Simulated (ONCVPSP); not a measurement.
## Building the ONCV potential for Cm (Z = 96) (LDA (Perdew-Zunger), scalar-relativistic).

The input file (ONCVPSP 4.0.1):

```
# ATOM AND REFERENCE CONFIGURATION
# atsym  z   nc   nv     iexc    psfile
  Cm 96.00   13    5        3      upf
#
#   n    l    f
    1    0    2.00
    2    0    2.00
    2    1    6.00
    3    0    2.00
    3    1    6.00
    3    2   10.00
    4    0    2.00
    4    1    6.00
    4    2   10.00
    4    3   14.00
    5    0    2.00
    5    1    6.00
    5    2   10.00
    5    3    7.00
    6    0    2.00
    6    1    6.00
    6    2    1.00
    7    0    1.00
#
# PSEUDOPOTENTIAL AND OPTIMIZATION
# lmax
    3
#
#   l,   rc,      ep,       ncon, nbas, qcut
    0    2.30    0.00    3    7    6.00
    1    1.75    0.00    3    6    4.20
    2    4.00    0.00    4    9    3.50
    3    1.35    0.00    4    8   11.80
#
# LOCAL POTENTIAL
# lloc, lpopt,  rc(5),   dvloc0
    4    5    0.85    0.00
#
# VANDERBILT-KLEINMAN-BYLANDER PROJECTORs
# l, nproj, debl
    0    2    1.00
    1    2    3.70
    2    1    1.70
    3    2    2.50
#
# MODEL CORE CHARGE
# icmod, fcfact, rcfact
    3    5.50    1.65
#
# LOG DERIVATIVE ANALYSIS
# epsh1, epsh2, depsh
   -4.00    5.00    0.02
#
# OUTPUT GRID
# rlmax, drl
    6.00    0.01
#
# TEST CONFIGURATIONS
# ncnf
    4
# nvcnf
#   n    l    f
    5
    5    3    7.00
    6    0    2.00
    6    1    6.00
    6    2    1.00
    7    0    2.00
#
    5
    5    3    7.00
    6    0    2.00
    6    1    6.00
    6    2    1.00
    7    0    0.00
#
    5
    5    3    7.00
    6    0    2.00
    6    1    6.00
    6    2    0.00
    7    0    0.00
#
    5
    5    3    7.00
    6    0    2.00
    6    1    5.00
    6    2    1.00
    7    0    2.00
#
```

Command:

```bash
oncvpsp.x < Cm.dat > Cm.out
```

The program printed (shortened: citation, most of the input echo, consistency checks and plot data are left out):

```
ONCVPSP  (Optimized Norm-Conservinng Vanderbilt PSeudopotential)
scalar-relativistic version 4.0.1

#   n    l    f        energy (Ha)
    1    0    2.00    -4.7369086E+03
    2    0    2.00    -9.0072385E+02
    2    1    6.00    -7.3596764E+02
    3    0    2.00    -2.3078969E+02
    3    1    6.00    -1.8556796E+02
    3    2   10.00    -1.4907780E+02
    4    0    2.00    -6.0515678E+01
    4    1    6.00    -4.5782223E+01
    4    2   10.00    -3.1917589E+01
    4    3   14.00    -1.7535408E+01
    5    0    2.00    -1.4000213E+01
    5    1    6.00    -9.3315765E+00
    5    2   10.00    -4.6867746E+00
    5    3    7.00    -4.9305444E-01
    6    0    2.00    -2.3076960E+00
    6    1    6.00    -1.1980047E+00
    6    2    1.00    -2.9754640E-01
    7    0    1.00    -3.7443114E-01

Reference configufation results
  iterations    30
  all-electron total energy (Ha)   -3.12101180D+04

Begin loop to  construct optimized pseudo wave functions
and semi-local pseudopoentials for all angular momenta

Calculating optimized projector #   1

 for l=   0

    Fraction of norm inside rc  0.973339
    Optimizing pswf for qcut=   6.00 a_B^-1,  ecut=  18.03 Ha
    Residual kinetic energy error=  2.98D-07 Ha

    Energy error per electron        Cutoff
         Ha          eV             Ha
         0.01000     0.27211        8.31
         0.00100     0.02721       11.31
         0.00010     0.00272       13.52
         0.00001     0.00027       15.50

Calculating optimized projector #   2

 for l=   0

    Fraction of norm inside rc  0.115609
    Optimizing pswf for qcut=   6.00 a_B^-1,  ecut=  18.03 Ha
    Residual kinetic energy error=  2.48D-07 Ha

    Energy error per electron        Cutoff
         Ha          eV             Ha
         0.01000     0.27211        6.93
         0.00100     0.02721       10.77
         0.00010     0.00272       13.32
         0.00001     0.00027       15.47

   Wellstate for l =  1  n =  8
     eigenvalue =   2.5020
     asymptotic potential =   3.0020
     half-point radius =  3.0809

Calculating optimized projector #   1

 for l=   1

    Fraction of norm inside rc  0.599711
    Optimizing pswf for qcut=   4.19 a_B^-1,  ecut=   8.79 Ha
    Residual kinetic energy error=  6.32D-03 Ha

    Energy error per electron        Cutoff
         Ha          eV             Ha
         0.01000     0.27211        6.82
         0.00100     0.02721       32.04
         0.00010     0.00272       53.89

Calculating optimized projector #   2

 for l=   1

    Fraction of norm inside rc  0.074792
    Optimizing pswf for qcut=   4.19 a_B^-1,  ecut=   8.79 Ha
    Residual kinetic energy error=  2.30D-02 Ha

    Energy error per electron        Cutoff
         Ha          eV             Ha
         0.01000     0.27211       10.70
         0.00100     0.02721       26.49
         0.00010     0.00272       45.72
         0.00001     0.00027       57.89

Calculating optimized projector #   1

 for l=   2

    Fraction of norm inside rc  0.858221
    Optimizing pswf for qcut=   3.51 a_B^-1,  ecut=   6.14 Ha
    Residual kinetic energy error=  3.74D-06 Ha

    Energy error per electron        Cutoff
         Ha          eV             Ha
         0.01000     0.27211        3.34
         0.00100     0.02721        4.40
         0.00010     0.00272        5.12
         0.00001     0.00027        5.83

   Wellstate for l =  3  n =  7
     eigenvalue =   2.0069
     asymptotic potential =   2.5069
     half-point radius =  3.5687

Calculating optimized projector #   1

 for l=   3

    Fraction of norm inside rc  0.672468
    Optimizing pswf for qcut=  11.81 a_B^-1,  ecut=  69.70 Ha
    Residual kinetic energy error=  1.23D-05 Ha

    Energy error per electron        Cutoff
         Ha          eV             Ha
         0.01000     0.27211       48.25
         0.00100     0.02721       56.99
         0.00010     0.00272       63.68
         0.00001     0.00027       71.63

Calculating optimized projector #   2

 for l=   3

    Fraction of norm inside rc  0.057147
    Optimizing pswf for qcut=  11.81 a_B^-1,  ecut=  69.70 Ha
    Residual kinetic energy error=  1.13D-05 Ha

    Energy error per electron        Cutoff
         Ha          eV             Ha
         0.01000     0.27211       44.07
         0.00100     0.02721       55.00
         0.00010     0.00272       63.04
         0.00001     0.00027       70.58

Construct Vanderbilt / Kleinmman-Bylander projectors

B matrix Hermiticity error, ll=   0
   1   2    2.4117E-04

  Orthonormal projector coefficients  2.2058E+01  1.2845E+00

B matrix Hermiticity error, ll=   1
   1   2   -4.8948E-04

  Orthonormal projector coefficients  1.8985E+01  2.3450E+00

B matrix Hermiticity error, ll=   3
   1   2   -4.4091E-04

  Orthonormal projector coefficients  7.5335E+00 -4.2236E+00

Model core correction analysis
  based on d2Exc/dn_idn_j

d2excae - all-electron derivatives

   -1.502065D-02   -1.465043D-02   -1.125221D-02   -4.819883D-03
   -2.618182D-03
   -1.465001D-02   -1.987929D-02   -1.628605D-02   -5.638946D-03
   -2.013603D-03
   -1.125151D-02   -1.628574D-02   -1.801103D-02   -1.052721D-02
   -4.761390D-03
   -4.819613D-03   -5.639178D-03   -1.052738D-02   -1.857678D-02
   -1.977796D-02
   -2.617576D-03   -2.013504D-03   -4.760398D-03   -1.976723D-02
   -2.832671D-02

d2excps - pseudofunction derivatives with no core correction

   -2.987230D-02   -2.564237D-02   -1.651887D-02   -5.258149D-03
   -3.686464D-03
   -2.564254D-02   -2.578579D-02   -1.869364D-02   -5.743477D-03
   -2.695670D-03
   -1.651978D-02   -1.869500D-02   -1.976996D-02   -1.080177D-02
   -4.979943D-03
   -5.257871D-03   -5.743398D-03   -1.080060D-02   -1.972994D-02
   -2.035747D-02
   -3.685942D-03   -2.695638D-03   -4.978968D-03   -2.034701D-02
   -2.830941D-02

rms 2nd derivative error    4.788197E-03

rmatch, rhocmatch    1.0514    9.9313

Teter function model core charge with specified parameters

d2excps - pseudofunction derivatives with core correction

   -1.518102D-02   -1.350159D-02   -9.924324D-03   -4.086381D-03
   -2.600311D-03
   -1.350159D-02   -1.381120D-02   -1.156345D-02   -4.259477D-03
   -1.729199D-03
   -9.924275D-03   -1.156340D-02   -1.381531D-02   -9.081429D-03
   -4.477058D-03
   -4.086085D-03   -4.259354D-03   -9.080873D-03   -1.895814D-02
   -2.016926D-02
   -2.599723D-03   -1.729099D-03   -4.476082D-03   -2.015880D-02
   -2.814849D-02

rms 2nd derivative error    2.145618E-03

Pseudoatom total energy  -97.141862

Diagnostic tests using Vanderbilt-Kleinman-Bylander pseudopotentials
  1 or more projectors used as specified by nproj input data

   l    rcore       rmatch      e in        delta e   norm test  slope test

   0   2.3020295   2.3719241  -2.3076960   0.0000013   1.0001717   1.0001603
   0   2.3020295   2.3719241  -0.3744311   0.0000033   1.0000378   1.0000171

   1   1.7587404   1.8121396  -1.1980047   0.0001071   1.0001313   1.0003564
   1   1.7587404   1.8121396   2.5019953  -0.0000096   1.0004919   1.0004919

   2   4.0153470   4.1372616  -0.2975464  -0.0000002   0.9999989   1.0000015

   3   1.3517320   1.3927735  -0.4930544  -0.0000104   1.0002203   1.0001728
   3   1.3517320   1.3927735   2.0069456  -0.0000515   1.0006045   1.0006045

 Testing for bound ghosts
   n   l    E NL Schr. Eq   E Basis Diag.   E Cutoff

       0                      -21.547327     36.09  WARNING - GHOST(-)
   1   0       -2.307695       -2.307613     36.09
   2   0       -0.374428       -0.365623     36.09

       1                       -8.543098     49.84  WARNING - GHOST(-)
   2   1       -1.197898       -1.197620     49.84

       2                       -5.696846     21.43  WARNING - GHOST(-)
   3   2       -0.297547       -0.297531     21.43

   4   3       -0.493065       -0.489439    212.69

 Testing for highly-localized positive-energy ghosts
       l    <radius>/rc     E Basis Diag.   E Cutoff

       0        0.624646        2.413005     36.09  WARNING - GHOST(+)

Test configuration 0

   n   l     f        eae           eps        diff
   1   0  2.0000-4736.90858480
   2   0  2.0000 -900.72384963
   2   1  6.0000 -735.96763944
   3   0  2.0000 -230.78969367
   3   1  6.0000 -185.56795772
   3   2 10.0000 -149.07780123
   4   0  2.0000  -60.51567793
   4   1  6.0000  -45.78222347
   4   2 10.0000  -31.91758936
   4   3 14.0000  -17.53540797
   5   0  2.0000  -14.00021275
   5   1  6.0000   -9.33157654
   5   2 10.0000   -4.68677461
   5   3  7.0000   -0.49305444   -0.49306487   -1.04D-05
   6   0  2.0000   -2.30769600   -2.30769466    1.35D-06
   6   1  6.0000   -1.19800471   -1.19789758    1.07D-04
   6   2  1.0000   -0.29754640   -0.29754661   -2.11D-07
   7   0  1.0000   -0.37443114   -0.37442784    3.30D-06

    Total energies and differences
      AE_ref= -3.12101180D+04  AE_tst= -3.12101180D+04  dif=  0.00D+00
      PS_ref= -9.71418616D+01  PS_tst= -9.71418616D+01  dif=  1.56D-13
      PSP excitation error= -1.56D-13

Test configuration 1

   n   l     f        eae           eps        diff
   1   0  2.0000-4736.66831508
   2   0  2.0000 -900.48458594
   2   1  6.0000 -735.72836616
   3   0  2.0000 -230.55079794
   3   1  6.0000 -185.32906263
   3   2 10.0000 -148.83893175
   4   0  2.0000  -60.27667764
   4   1  6.0000  -45.54321494
   4   2 10.0000  -31.67859608
   4   3 14.0000  -17.29645621
   5   0  2.0000  -13.76126640
   5   1  6.0000   -9.09258181
   5   2 10.0000   -4.44770174
   5   3  7.0000   -0.25423265   -0.25313817    1.09D-03
   6   0  2.0000   -2.06808950   -2.06728803    8.01D-04
   6   1  6.0000   -0.95910777   -0.95868911    4.19D-04
   6   2  1.0000   -0.08012597   -0.08020623   -8.03D-05
   7   0  2.0000   -0.17311249   -0.17297033    1.42D-04

    Total energies and differences
      AE_ref= -3.12101180D+04  AE_tst= -3.12103895D+04  dif= -2.71D-01
      PS_ref= -9.71418616D+01  PS_tst= -9.74133561D+01  dif= -2.71D-01
      PSP excitation error=  6.66D-05

Test configuration 2

   n   l     f        eae           eps        diff
   1   0  2.0000-4737.18621331
   2   0  2.0000 -900.99999992
   2   1  6.0000 -736.24380458
   3   0  2.0000 -231.06510667
   3   1  6.0000 -185.84336602
   3   2 10.0000 -149.35319659
   4   0  2.0000  -60.79121082
   4   1  6.0000  -46.05776487
   4   2 10.0000  -32.19310761
   4   3 14.0000  -17.81084828
   5   0  2.0000  -14.27558242
   5   1  6.0000   -9.60701308
   5   2 10.0000   -4.96233715
   5   3  7.0000   -0.76778440   -0.76947531   -1.69D-03
   6   0  2.0000   -2.58375242   -2.58498059   -1.23D-03
   6   1  6.0000   -1.47186158   -1.47238790   -5.26D-04
   6   2  1.0000   -0.54376164   -0.54351755    2.44D-04

    Total energies and differences
      AE_ref= -3.12101180D+04  AE_tst= -3.12096349D+04  dif=  4.83D-01
      PS_ref= -9.71418616D+01  PS_tst= -9.66582651D+01  dif=  4.84D-01
      PSP excitation error= -4.68D-04

Test configuration 3

   n   l     f        eae           eps        diff
   1   0  2.0000-4737.56026654
   2   0  2.0000 -901.37474943
   2   1  6.0000 -736.61858619
   3   0  2.0000 -231.43731847
   3   1  6.0000 -186.21553925
   3   2 10.0000 -149.72571953
   4   0  2.0000  -61.16317848
   4   1  6.0000  -46.42973397
   4   2 10.0000  -32.56510195
   4   3 14.0000  -18.18260385
   5   0  2.0000  -14.64719317
   5   1  6.0000   -9.97884983
   5   2 10.0000   -5.33484256
   5   3  7.0000   -1.13734194   -1.13252817    4.81D-03
   6   0  2.0000   -2.95649731   -2.95147597    5.02D-03
   6   1  6.0000   -1.83492492   -1.83214182    2.78D-03

    Total energies and differences
      AE_ref= -3.12101180D+04  AE_tst= -3.12089369D+04  dif=  1.18D+00
      PS_ref= -9.71418616D+01  PS_tst= -9.59619163D+01  dif=  1.18D+00
      PSP excitation error=  1.19D-03

Test configuration 4

   n   l     f        eae           eps        diff
   1   0  2.0000-4737.07138293
   2   0  2.0000 -900.87984742
   2   1  6.0000 -736.12410172
   3   0  2.0000 -230.94037720
   3   1  6.0000 -185.71865238
   3   2 10.0000 -149.22855718
   4   0  2.0000  -60.66630946
   4   1  6.0000  -45.93290649
   4   2 10.0000  -32.06817664
   4   3 14.0000  -17.68552557
   5   0  2.0000  -14.14994346
   5   1  6.0000   -9.48165569
   5   2 10.0000   -4.83712965
   5   3  7.0000   -0.63264617   -0.63519408   -2.55D-03
   6   0  2.0000   -2.44673722   -2.44999180   -3.25D-03
   6   1  5.0000   -1.31819113   -1.32190078   -3.71D-03
   6   2  1.0000   -0.36730468   -0.36611057    1.19D-03
   7   0  2.0000   -0.41807460   -0.41822104   -1.46D-04

    Total energies and differences
      AE_ref= -3.12101180D+04  AE_tst= -3.12092579D+04  dif=  8.60D-01
      PS_ref= -9.71418616D+01  PS_tst= -9.62784534D+01  dif=  8.63D-01
      PSP excitation error= -3.29D-03
```

Note: ghosts flagged at negative energy: s at -586.3 eV, p at -232.5 eV, d at -155.0 eV; GHOST(+) flagged for s at 65.7 eV. A true bound ghost makes a file unfit for plane-wave use.

The run took about 6.5 s on one core of a shared server CPU.
